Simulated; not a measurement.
Values are calculated unless marked as measured or tabulated.
Db, 105 electrons, occupied as [Rn] 5f13 6d4 7s2 (not the ground configuration). Level of theory: Dirac Kohn-Sham, PBE, spin-unpolarised, spherical densities, finite nucleus; open shells are shared between the two j in proportion to 2j + 1; Fermi nuclear charge, rms radius 5.96 fm (estimated from 0.836 A^(1/3) + 0.57 fm) (a radial shooting solver on a logarithmic mesh with Libxc functionals).

X-ray form factor f0, the Fourier transform of the density (f0(0) = 105):

| sin(theta)/lambda (1/angstrom) | f0 (electrons) |
|---|---|
| 0.05 | 103.464 |
| 0.1 | 99.604 |
| 0.15 | 94.753 |
| 0.2 | 89.739 |
| 0.25 | 84.850 |
| 0.3 | 80.162 |
| 0.4 | 71.537 |
| 0.5 | 64.097 |
| 0.6 | 57.864 |
| 0.8 | 48.327 |
| 1 | 41.468 |
| 1.25 | 35.113 |
| 1.5 | 30.109 |
| 2 | 22.304 |

Timing: the calculation behind this needed 0.29 s (wall time) on one thread (processor not recorded).
